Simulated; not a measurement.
Ideal-gas functions of `F[SiH](F)[Si](F)(F)F` at 400 K and 1 bar, from a frequency run at PBE0-D4/def2-TZVP.

Molar mass 152.17 g/mol, point group Cs (symmetry number 1), electronic degeneracy 1, moments of inertia 196.055, 433.215, 485.831 u Å². Harmonic wavenumbers (cm⁻¹, unscaled): 25, 93, 111, 202, 202, 294, 317, 325, 360, 504, 802, 815, 848, 917, 960, 976, 980, 2267.

Use S(trans) = R[1.5 ln M + 2.5 ln T − 1.1517]; rotational temperatures θ = 24.2544 K / I; S(rot) = R[ln(√π/σ · √(T³/θAθBθC)) + 1.5]; for each mode x = 1.438777 ν̃/T, S = R[x/(eˣ − 1) − ln(1 − e⁻ˣ)] and H = RT x/(eˣ − 1); 1 cm⁻¹ = 0.0119627 kJ/mol; R = 8.31446 J/(mol·K).

Question: By hand: the entropy, in J/(mol·K).

Answer: Translation 177.6. Rotation: θ = 0.1237, 0.056, 0.0499 K, giving 125.1. Vibration, mode by mode: 28.35, 17.46, 16.00, 11.15, 11.15, 8.23, 7.66, 7.47, 6.72, 4.42, 1.90, 1.83, 1.66, 1.36, 1.21, 1.15, 1.14, 0.02, in all 128.9. Electronic 0.0. Sum 431.6 J/(mol·K).

Question: By hand: H − E and G − E in kJ/mol, counted from the electronic energy.

Answer: Zero-point energy ½ × 10998 × 0.0119627 = 65.8; thermal vibration 24.6; translation, rotation and pV give 4 RT = 13.3. H − E = 103.7 kJ/mol, and G − E = 103.7 − 400 × 431.6/1000 = -68.9 kJ/mol.

Vibration gives 30 % of the entropy, 61.8 J/(mol·K) of it from the modes under 150 cm⁻¹: soft modes count most, and the harmonic formula is weakest for them. The sum counts one conformer and one mirror image; others add a mixing term.

Wall times of runs on this molecule (8 atoms): PBE0-D4/def2-TZVP relaxation, 9.5 s; PBE0-D4/def2-TZVP vibrational analysis, 55 s. They ran on 4 threads of AMD EPYC 9R45. The hosts were shared with other jobs. The program was a development build.
